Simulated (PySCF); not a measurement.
**How the method moves the HOMO and LUMO of `C#[N+][B@H-](Br)C#N`**

Compound: C2H2BBrN2.
Geometry (PBE0-D3(BJ)/def2-SVP, Å), atoms numbered from 1 in this order:
```
atom  x, y, z in Å
C1     1.936   -0.278   -0.383
N2     0.861   -0.175   -0.006
B3    -0.600   -0.074    0.526
Br4   -1.292   -1.950    0.545
C5    -1.371    0.873   -0.461
N6    -1.932    1.588   -1.181
H7     2.953   -0.386   -0.738
H8    -0.500    0.382    1.645
```

Basis pcSseg-2 throughout (PySCF), one geometry. Isolated species at its PBE0-D3(BJ)/def2-SVP geometry, gas phase. The calculation is non-relativistic, for bromine too.

**Question.** How do the orbital energies, the gap and the dipole change with the method?

**Answer.** 
| method | kind | HOMO (eV) | LUMO (eV) | gap (eV) | μ (D) | SCF cycles |
| --- | --- | --- | --- | --- | --- | --- |
| BLYP | GGA | -6.36 | -3.37 | 2.99 | 8.25 | 15 |
| B97-D | GGA | -6.49 | -3.41 | 3.07 | 8.29 | 15 |
| PBE | GGA | -6.53 | -3.47 | 3.05 | 8.20 | 15 |
| OPBE | GGA | -6.54 | -3.39 | 3.15 | 8.17 | 15 |
| KT3 | GGA | -6.60 | -3.43 | 3.17 | 8.21 | 15 |
| KT2 | GGA | -6.60 | -3.41 | 3.19 | 8.22 | 15 |
| BP86 | GGA | -6.63 | -3.56 | 3.07 | 8.24 | 15 |
| LDA | LDA | -6.68 | -3.71 | 2.97 | 8.23 | 15 |
| B97-2 | global hybrid | -7.49 | -2.55 | 4.94 | 8.62 | 13 |
| B3LYP | global hybrid | -7.50 | -2.75 | 4.75 | 8.62 | 13 |
| PBE0 | global hybrid | -7.75 | -2.49 | 5.27 | 8.65 | 13 |
| mPW1PW91 | global hybrid | -7.77 | -2.51 | 5.26 | 8.66 | 13 |
| BHandHLYP | global hybrid | -8.84 | -1.41 | 7.43 | 9.05 | 13 |
| CAM-B3LYP | range-separated hybrid | -9.06 | -1.38 | 7.68 | 8.88 | 13 |
| wB97X-D | range-separated hybrid | -9.57 | -0.68 | 8.89 | 8.85 | 14 |
| LC-wPBE | range-separated hybrid | -10.43 | -0.17 | 10.26 | 9.00 | 14 |
| HF | Hartree–Fock | -10.59 | 1.30 | 11.89 | 9.60 | 13 |

The HOMO spans 4.24 eV, from BLYP down to HF, and the gap runs from 2.97 eV (LDA) to 11.89 eV (HF). Over the methods BLYP (0 %), B97-D (0 %), PBE (0 %), OPBE (0 %), KT3 (0 %), KT2 (0 %), BP86 (0 %), LDA (0 %), B97-2 (21 %), B3LYP (20 %), PBE0 (25 %), mPW1PW91 (25 %), BHandHLYP (50 %), HF (100 %), a straight line through the gap against the share of exact exchange rises by 0.88 eV for each 10 % (correlation coefficient 1.000). The dipole ranges from 8.17 D (OPBE) to 9.60 D (HF). This basis has no diffuse functions.

Cost: 17 timed runs behind this (inputs of 8 atoms) took 22 to 44 s of wall time each (median 38 s), on one thread of Arm Neoverse V2. Of these: HF/pcSseg-2 NMR shielding, 22 s; BHandHLYP/pcSseg-2 NMR shielding, 27 s; LDA/pcSseg-2 NMR shielding, 33 s; OPBE/pcSseg-2 NMR shielding, 39 s; BP86/pcSseg-2 NMR shielding, 40 s; LC-wPBE/pcSseg-2 NMR shielding, 44 s. This isn't a like-for-like benchmark. The hosts were shared with other jobs, which can slow a run.
